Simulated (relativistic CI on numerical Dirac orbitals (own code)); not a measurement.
Radial Dirac CI calculation of La XII.

Command:

```sh
python run_levels.py task.json out
```

Input:

```
atom La  Z=57  charge=11  electrons=46
nucleus A=139  rms_radius_fm=5.3405
hamiltonian dirac-coulomb  breit=on  qed=off  c_scale=1
orbitals kli  potential=per-configuration
slater_scale 1
correlation none
mixing on
grid step=0.0125 r_max=12.4
scf mixing=0.4 start=green max_iterations=150 tolerance=2e-08 node_fill=0.01
configurations
  [Kr] 4d10
end
```

Output:

```
SCF 1: [Kr] 4d10
 iter      energy (Ha)   residual   last orbital (Ha)
    1     -8375.761540   4.50e+00    -19.92864
    2     -8445.457300   2.03e+00    -13.97708
    3     -8462.286281   2.10e-01    -10.15382
    4     -8462.422945   1.09e-01    -10.41387
    5     -8462.461773   2.12e-02    -10.21329
    6     -8462.464480   5.68e-04    -10.17141
    7     -8462.464452   5.43e-04    -10.16894
    8     -8462.464430   2.31e-06    -10.16986
    9     -8462.464430   4.60e-06    -10.16987
   10     -8462.464430   5.50e-08    -10.16986
   11     -8462.464430   1.10e-08    -10.16986
orbital energies (Ha): 3p3/2 -46.8157  3d3/2 -37.3406  3d5/2 -36.7052  4s -16.2519  4p1/2 -14.2404  4p3/2 -13.6029  4d3/2 -10.2841  4d5/2 -10.1699
configuration averages (Ha): Dirac-Coulomb, Breit, QED
  4d10                         -8462.464430    6.947846    0.000000
levels: no., configuration, term, J, E (cm-1), weight
   1 4d10                   1S   0                0.0  1.00
lowest total energy -8455.516585 Ha
end: converged
```

Against the reference input this run has: nuclear radius 5.3405 fm, QED terms off, node fill of the KLI weights 0.01. The reference run ends at -8450.955881 Ha with Breit and QED terms. With a changed speed of light or nuclear radius the levels are not those of the real ion, and the QED model is not rescaled.
